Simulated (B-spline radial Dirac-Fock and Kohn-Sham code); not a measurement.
The computed values come from a radial finite-basis atomic code: multi-electron Dirac-Fock with separately optimised hole states, Breit and Lamb-shift corrections added in first order. K edges are those of the screened (neutral excited atom) model, which lie within a few eV to tens of eV of tabulated edges.

An X-ray tube with a europium target emits Kα1 at 41540.1 eV and Kβ1 at 47033.2 eV. K edges of lighter neighbours: Ce 40443.8 eV, Pr 41985.3 eV, Nd 43566.5 eV, Pm 45181.6 eV, Sm 46831.0 eV.

Q: Which of these can serve as a Kβ filter, and which fluoresce under Kα1?

A: A Kβ filter needs its edge between the two lines: Pr, Nd, Pm, Sm. Kα1 lies above the K edges of Ce, which therefore fluoresce.

An X-ray tube with a uranium target emits Kα1 at 98425.3 eV and Kβ1 at 111282.0 eV. K edges of lighter neighbours: Fr 101126.4 eV, Ra 103913.2 eV, Ac 106753.7 eV, Th 109644.8 eV, Pa 112593.0 eV.

Q: Which of these can serve as a Kβ filter, and which fluoresce under Kα1?

A: A Kβ filter needs its edge between the two lines: Fr, Ra, Ac, Th. Kα1 excites none of their K shells.
